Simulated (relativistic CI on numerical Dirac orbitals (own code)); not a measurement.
Slater and spin-orbit integrals, Pa2+

These numbers are calculated, not measured: Dirac-Coulomb-Breit CI, orbitals from a KLI potential per configuration, a model potential for QED, valence Slater integrals scaled by 0.85, P86 correlation energy added to each configuration (own radial code, finite nucleus).

Slater integrals F^k, G^k are unscaled and averaged over j, outside the closed core [Rn]; ζ comes from projecting the Hamiltonian with its Breit term on Σ l·s of the shell.

- 5f²6d: F^2(5f,5f) = 62060, F^4(5f,5f) = 39812, F^6(5f,5f) = 28958, ζ(5f) = 1342, F^2(5f,6d) = 31229, F^4(5f,6d) = 17637, G^1(5f,6d) = 22749, G^3(5f,6d) = 16139, G^5(5f,6d) = 11913, ζ(6d) = 1165.5 cm⁻¹; <r>(5f) = 1.573, <r^2>(5f) = 3.069, <r>(6d) = 2.818, <r^2>(6d) = 9.06 (bohr units).
- 5f6d²: ζ(5f) = 1527.6, F^2(6d,6d) = 38948, F^4(6d,6d) = 26078, F^2(5f,6d) = 32123, F^4(5f,6d) = 17986, G^1(5f,6d) = 21706, G^3(5f,6d) = 15819, G^5(5f,6d) = 11802, ζ(6d) = 1459.4 cm⁻¹; <r>(5f) = 1.486, <r^2>(5f) = 2.696, <r>(6d) = 2.721, <r^2>(6d) = 8.44 (bohr units).
- 5f³: F^2(5f,5f) = 57782, F^4(5f,5f) = 36807, F^6(5f,5f) = 26686, ζ(5f) = 1150.1 cm⁻¹; <r>(5f) = 1.67, <r^2>(5f) = 3.512 (bohr units).

(1) Give the Racah parameters of the d shell in 5f6d².

In this model ζ of a weakly bound d, f or g electron outside closed shells comes out too small, for d by up to a factor of two or three and at times with the wrong sign; that of an outer p electron is too small as well.

Correlation outside the listed configurations is missing or only estimated: errors of thousands of cm⁻¹ between configurations and terms are usual at this charge. Rates and lifetimes follow the computed energies and can be off by large factors. The fine structure of a lone outer electron comes out too small, for d and f at times inverted, and misplaced configurations move strength between like terms.

Averages of the first 10 configurations, taken without configuration mixing, which lowers the lowest level and can move excited configurations by several eV; other configurations of the list can lie among them:

| Configuration | Parity | States | Average energy above the lowest level (eV) |
| --- | --- | --- | --- |
| 5f²6d | even | 910 | 2.5 |
| 5f6d² | odd | 630 | 3.2 |
| 5f³ | odd | 364 | 3.9 |
| 6d³ | even | 120 | 6.4 |
| 5f7s² | odd | 14 | 4.6 |
| 5f²7p | odd | 546 | 6.8 |
| 6d²7s | even | 90 | 7.1 |
| 5f6d7p | even | 840 | 8.3 |
| 6d7s² | even | 10 | 8.8 |
| 5f²6f | odd | 1274 | 12.7 |

Answers

(1) B = F²/49 − 5F⁴/441 = 499 cm⁻¹ and C = 35F⁴/441 = 2070 cm⁻¹; values fitted to spectra at such low charge are typically 15 to 30 % smaller.

The calculation behind this needed 2.8 s on one thread (processor not recorded).
